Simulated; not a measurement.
Coupled-cluster diagnostics for Si6C3 (the lowest singlet isomer of a short search).

Geometry of the singlet (B3LYP-D4/def2-SVP):

Cartesian coordinates in Å:
```
Si -1.035 1.535 -1.436
Si -0.281 1.128 2.034
Si -0.691 -2.205 -0.104
Si 0.290 -0.885 -1.979
Si 1.041 -1.280 1.434
Si 1.086 1.684 -0.038
C -0.498 -0.357 0.067
C 1.027 -0.667 -0.304
C -0.940 1.047 0.327
```

Correlated methods freeze 33 core orbitals. In CCSD on the charge 1 doublet the largest single amplitude is 0.23, so its Hartree–Fock determinant may place the open shell otherwise than the density functionals do. The structure comes from a short search, and lower isomers may exist.

(1) Estimate the CCSD(T) correlation energy, the shares of MP2 and (T), T1 and the reference's ⟨S²⟩ for: charge 0, singlet, own geometry in def2-SVP; charge 1, doublet, vertical in def2-SVP; and the rough time on 4 threads of Arm Neoverse V1 on a shared host.

## Answers

(1) 
```tsv
state	basis	correlation (eV)	MP2 share (%)	(T) share (%)	T1	⟨S²⟩ (pure)	wall time	remarks
charge 0, singlet, own geometry	def2-SVP	-28.385	92.7	7.3	0.022	0.00 (0.00)	23 s	large T1 (0.022), restricted SCF unstable
charge 1, doublet, vertical	def2-SVP	-27.723	90.6	7.4	0.050	1.12 (0.75)	1.8 min	large T1 (0.050), spin-contaminated (⟨S²⟩ 1.12)
```
Customary marks for T1 are 0.02 (closed shells), 0.045 (open shells) and about 0.05 (3d metals). T1 exceeds 0.02 in 2 of 2 rows and 0.045 in 1; the higher it lies, the less the single-reference result can be trusted.
